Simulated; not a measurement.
Sr, 38 electrons, occupied as [Kr] 5s2. All-electron calculation, non-relativistic Kohn-Sham, exchange-only PBE, spin-polarised, spherical densities, point nucleus; relativity is left out, which matters for an element this heavy. Program: a radial shooting solver on a logarithmic mesh with Libxc functionals.

Unscreened Slater integrals over Kohn-Sham orbitals (hartree). They are taken over the spin-up orbitals.

integral       value
F0(5s,5s)    0.20037
F0(5s,4p)    0.25637
G1(5s,4p)   0.016275
F0(5s,4s)    0.25913
G0(5s,4s)  0.0097437
F0(5s,3d)    0.27206
G2(5s,3d)  0.0047069
F0(4p,4p)    0.57103
F2(4p,4p)    0.29866
F0(4p,4s)    0.60643
G1(4p,4s)    0.40859
F0(4p,3d)    0.74566
F2(4p,3d)    0.15859
G1(4p,3d)   0.051024
G3(4p,3d)   0.048281
F0(4s,4s)    0.64984
F0(4s,3d)    0.83198
G2(4s,3d)   0.065706
F0(3d,3d)     1.8388
F2(3d,3d)    0.89388
F4(3d,3d)    0.56527

Timing: the run behind this took 0.21 s (wall time) on one thread (processor not recorded).
